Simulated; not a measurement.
Reactions of C₂H₇FSi, SMILES `CC(F)[SiH3]`.

Isolated molecules relaxed with PBE0-D4/def2-TZVP; ΔE leaves out vibrations. CCSD(T)/CBS is the MP2 limit (def2-TZVPP, def2-QZVPP) plus CCSD(T) − MP2 in def2-TZVPP, frozen cores. This one scheme is used for every species. Functionals use def2-TZVPP. B3LYP here is the variant with VWN-RPA as its local correlation; programs differ in this. Elements past krypton have def2 core potentials. For I, In, Se, Te outer-core shells are correlated without core-valence functions, which leaves a few kJ/mol of doubt a bond. Scalar relativity is left out up to krypton. Each species was taken in one conformer, which may not be the lowest.

```json
{"reaction": "`CC(F)[SiH3]` + H₂Se → `FC([SiH3])[SeH]` + CH₄", "PBE0-D4 (eV)": "-0.02", "B3LYP-D4 (eV)": "-0.04"}
{"reaction": "`CC(F)[SiH3]` + `BO` → `BOC(C)F` + SiH₄", "PBE0-D4 (eV)": "0.15", "B3LYP-D4 (eV)": "0.14"}
{"reaction": "`CC(F)[SiH3]` + HI → `CC([SiH3])I` + H–F", "PBE0-D4 (eV)": "-0.53", "B3LYP-D4 (eV)": "-0.46"}
{"reaction": "`CC(F)[SiH3]` + `NC(N)=O` → `NC(=O)N[SiH3]` + `CCF`", "PBE0-D4 (eV)": "-0.75", "B3LYP-D4 (eV)": "-0.79"}
{"reaction": "`CC(F)[SiH3]` + `CS[SiH3]` → `CC(F)[SiH2][SiH3]` + CH₃SH", "PBE0-D4 (eV)": "0.47", "B3LYP-D4 (eV)": "0.52"}
{"reaction": "`CC(F)[SiH3]` + `OP[SiH3]` → `OP([SiH3])[SiH3]` + `CCF`", "PBE0-D4 (eV)": "-0.53", "B3LYP-D4 (eV)": "-0.47"}
{"reaction": "`CC(F)[SiH3]` + `[F][In]([F])[SH]` → `C[S][In]([F])[F]` + `FC[SiH3]`", "PBE0-D4 (eV)": "0.30", "B3LYP-D4 (eV)": "0.28"}
{"reaction": "`CC(F)[SiH3]` + `O=C[TeH]` → `O=C[Te][SiH3]` + `CCF`", "PBE0-D4 (eV)": "-0.92", "B3LYP-D4 (eV)": "-0.85"}
{"reaction": "`CC(F)[SiH3]` + `CB(N)Cl` → `CC(F)[SiH2]N` + `CBCl`", "PBE0-D4 (eV)": "0.91", "B3LYP-D4 (eV)": "0.87"}
{"reaction": "`CC(F)[SiH3]` + `C[SiH2][AlH][OH]` → `C[SiH2][AlH][O][SiH3]` + `CCF`", "PBE0-D4 (eV)": "-1.30", "B3LYP-D4 (eV)": "-1.40"}
```

(1) Give the CCSD(T)/CBS values in the same order. (Best estimate.)

Largest T1 diagnostic: 0.016, for `[F][In]([F])[SH]`.

Answers

(1) The program gave: -0.03, 0.16, -0.70, -0.82, 0.55, -0.46, 0.31, -0.90, 0.84, -1.38 eV.

Wall-clock times of runs on species here (2 to 14 atoms): PBE0-D4/def2-TZVPP single point (28 runs), 0.15 to 4.8 s each on 2 to 4 threads; CCSD(T)/def2-QZVPP single point (8 runs), 0.75 to 37 s each on 2 to 4 threads, plus one NVIDIA H100 GPU for one of the runs; MP2/def2-QZVPP single point (20 runs), 4.8 to 36 s each on 2 to 4 threads; PBE0-D4/def2-TZVP vibrational analysis (19 runs), 1.2 s to 3.2 min each on 2 to 4 threads. They ran on various AMD EPYC, Arm Neoverse and Intel Xeon processors (where recorded). Some hosts and some GPUs were shared, and the program was a development build.
